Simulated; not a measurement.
Reactions of `C[O][SnH2][F]`.

Gas-phase electronic energies from the program, PBE0-D4/def2-TZVP geometries. CBS: MP2 limit from def2 TZ/QZ plus the TZ coupled-cluster correction, frozen cores. This one scheme is used for every species. Double bonds are as drawn, so ΔE can hold a change between cis and trans. No spin–orbit coupling; open shells (•) take unrestricted orbitals. Elements past krypton have def2 core potentials. For Se, Sn outer-core shells are correlated without core-valence functions, which leaves a few kJ/mol of doubt a bond. Scalar relativity is left out up to krypton. One conformer a species, not always the lowest.

(1) Order these by ΔE at CCSD(T)/CBS, lowest first. (An estimate is asked.)
A. `C[O][SnH2][F]` + `F/C=C(\F)C(F)(F)F` → `[F][SnH2][C](F)(F)F` + `CO/C(F)=C/F`
B. `C[O][SnH2][F]` + `[CH3]`• → `C[O][SnH][F]`• + CH₄
C. `C[O][SnH2][F]` + `C=CCC` → `C=C[CH2][SnH2][F]` + `COC`
D. `C[O][SnH2][F]` → `C[O][Sn][F]` + H₂
E. `C[O][SnH2][F]` + CH₃NH₂ → `C[NH][SnH2][O]C` + H–F
F. `C[O][SnH2][F]` + `[SiH3]`• → `C[O][SnH][F]`• + SiH₄
G. `C[O][SnH2][F]` + H₂Se → `C[O][SnH2][SeH]` + H–F
H. `C[O][SnH2][F]` + `[NH2][Al]([OH])[SiH3]` → `C[O][Al]([NH2])[SiH3]` + `[OH][SnH2][F]`

Largest T1 diagnostic: 0.019, for `C[O][SnH][F]`•.

Results:

(1) B (-34.1 kcal/mol), F (-18.5 kcal/mol), D (-9.6 kcal/mol), G (-6.3 kcal/mol), H (+0.8 kcal/mol), E (+14.3 kcal/mol), C (+18.0 kcal/mol), A (+21.1 kcal/mol).

Wall times of runs on species here: PBE0-D4/def2-TZVP vibrational analysis (19 runs), 0.15 s to 7.6 min each. They ran on 2 to 8 threads of various AMD EPYC and Arm Neoverse processors (where recorded), plus one NVIDIA H100 GPU for one of the runs. Some shared hosts and GPUs; development build.
